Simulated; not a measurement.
Problem. Species: Mc I. Configuration: [Rn] 5f14 6d10 7s2 7p2.75 6f0.25 (fractional occupations, a model configuration). Calculated with a radial shooting solver on a logarithmic mesh with Libxc functionals: scalar-relativistic Kohn-Sham, exchange-only r2SCAN, spin-polarised, spherical densities, finite nucleus; open shells are filled with parallel spins first (spin-orbit coupling, left out, can overturn this in heavy ions); meta-GGA in the generalised Kohn-Sham scheme; Fermi nuclear charge, rms radius 6.1 fm (estimated from 0.836 A^(1/3) + 0.57 fm). Some entries of the table are withheld. Estimate them.

orbital  occ.  eigenvalue (hartree)  <r^2> (bohr^2)  <1/r> (bohr^-1)
1s up       1             -7609.272       0.0001275            201.3
1s down     1             -7609.271       0.0001275            201.3
2s down     1             -1572.397        0.001846            47.51
2s up       1             -1572.397        0.001846            47.51
2p up       3             -1156.932        0.001989            32.57
2p down     3             -1156.932        0.001989            32.57
3s up       1             -425.2443         0.01209            16.78
3s down     1             -425.2439         0.01209            16.78
3p up       3             -314.6391         0.01490            12.77
3p down     3             -314.6387         0.01490            12.77
3d up       5             -251.1489         0.01283            11.41
3d down     5             -251.1487         0.01283            11.41
4s up       1             -123.7278         0.05394            7.300
4s down     1             -123.7272         0.05394            7.300
4p up       3             -87.93295         0.06959            5.833
4p down     3             -87.93239         0.06959            5.833
4d up       5             -63.70447         0.07531            5.194
4d down     5             -63.70389         0.07531            5.194
4f up       7             -41.75850         0.06769            4.817
4f down     7             -41.75794         0.06769            4.817
5s up       1             -33.18617          0.2075            3.447
5s down     1             -33.18446          0.2075            3.447
5p up       3             -21.28942          0.2814            2.788
5p down     3             -21.28818          0.2814            2.788
5d up       5             -12.34323          0.3578            2.392
5d down     5             -12.34173          0.3577            2.392
6s up       1              -6.58635          0.8350            1.600
6s down     1              -6.58198          0.8358            1.599
5f up       7              -4.18643          0.4977            1.973
5f down     7              -4.18425          0.4977            1.973
6p up       3              -3.24728           1.309              (1)
6p down     3              -3.24668           1.308              (2)
6d up       5              -0.84480             (3)           0.8761
6d down     5              -0.83216             (4)           0.8895
7s up       1              -0.74538           4.993           0.6152
7s down     1              -0.68011           4.524           0.6470
7p up    2.75              -0.21764           11.68           0.3903
6f up    0.25              -0.00290             (5)          0.02354

Solution. 
(1) 6p up <1/r> (bohr^-1): 1.223
(2) 6p down <1/r> (bohr^-1): 1.222
(3) 6d up <r^2> (bohr^2): 2.528
(4) 6d down <r^2> (bohr^2): 2.408
(5) 6f up <r^2> (bohr^2): 2327

The calculation behind this took 0.86 s of wall time on one thread (processor not recorded).
